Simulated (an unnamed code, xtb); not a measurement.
Two structures of CHClFGe

We compare I, a doublet given by its coordinates, with II, a doublet given by its coordinates. Both are isolated molecules in the gas phase, relaxed with PBE0-D3(BJ)/def2-SVP.

I (Å):

```xyz
5

C    -0.6105   -0.2846   -1.0720
Cl    1.5228    0.7535    0.8858
F     0.3231    0.0749   -1.9230
Ge   -0.4938   -0.1253    0.8830
H    -1.4918   -0.6974   -1.5950
```

Close contacts (Å): C1–F3 1.31, C1–Ge4 1.96, Cl2–Ge4 2.20, C1–H5 1.10.

II (Å):

```xyz
5

C     0.1250   -0.8093    0.1505
Cl   -0.2004   -1.7123   -1.2579
F     0.2395    1.2444    1.9174
Ge   -0.4170    1.0750    0.2865
H     0.6474   -1.3873    0.9262
```

Close contacts (Å): C1–Cl2 1.70, C1–Ge4 1.97, F3–Ge4 1.77, C1–H5 1.10.

Runs give these differences E(II) − E(I): GFN2-xTB −8.3 kcal/mol; HF/STO-3G +35.7 kcal/mol (at GFN2-xTB geometries); r2SCAN-D4/def2-SVP −0.7 kcal/mol (at GFN2-xTB geometries).

Problem. Estimate E(II) − E(I) at the level CCSD(T)/def2-SVP + ΔMP2/def2-TZVPP.

Solution. Calculated at CCSD(T)/def2-SVP + ΔMP2/def2-TZVPP: E(II) − E(I) = −5.7 kcal/mol, so structure II lies lower.

The same difference at several levels:

| level | geometry | E(II) − E(I) (kcal/mol) | departure from the last row (kcal/mol) | job, with rough time for the two |
| --- | --- | --- | --- | --- |
| GFN2-xTB | GFN2-xTB | −8.3 | −2.6 | optimisation |
| HF/STO-3G | GFN2-xTB | +35.7 | +41.4 | single point, 1.5 s |
| r2SCAN-D4/def2-SVP | GFN2-xTB | −0.7 | +5.0 | single point, 9 s |
| PBE0-D3(BJ)/def2-SVP | PBE0-D3(BJ)/def2-SVP | −0.3 | +5.4 | optimisation, 88 s |
| HF/def2-SVP | PBE0-D3(BJ)/def2-SVP | −1.2 | +4.5 | part of the CCSD(T) run |
| MP2/def2-SVP | PBE0-D3(BJ)/def2-SVP | −5.8 | −0.1 | part of the CCSD(T) run |
| CCSD(T)/def2-SVP | PBE0-D3(BJ)/def2-SVP | −4.5 | +1.3 | single point |
| CCSD(T)/def2-SVP + ΔMP2/def2-TZVPP | PBE0-D3(BJ)/def2-SVP | −5.7 |  | single point, 77 s |

HF/STO-3G puts the two in the other order. PBE0-D3(BJ)/def2-SVP finds them nearly level. The largest departure from CCSD(T)/def2-SVP + ΔMP2/def2-TZVPP is that of HF/STO-3G, 41.4 kcal/mol. The last row adds to CCSD(T) the change of the MP2 difference between the two basis sets, here −1.3 kcal/mol.

With harmonic frequencies from PBE0-D3(BJ)/def2-SVP (ideal gas, rigid rotor, one conformer each, 298.15 K, 1 atm): the zero-point term adds −0.6 kcal/mol; ΔH is −6.3 and ΔG −6.4 kcal/mol.

Open shells are spin-unrestricted. The correlated steps freeze 16 core orbitals; the filled d shell of Ge is correlated, in a basis made for valence electrons. Programs: unnamed code, xtb 6.7.1; the last row on 1 thread of Arm Neoverse V1 on a shared host.

Wall times with 5 atoms in the input: unnamed code (12 runs), 0.7 to 95 s each. They ran on one thread of Arm Neoverse V1. Each time covers all that its run computed. The machines were shared, and the unnamed code was a development build.
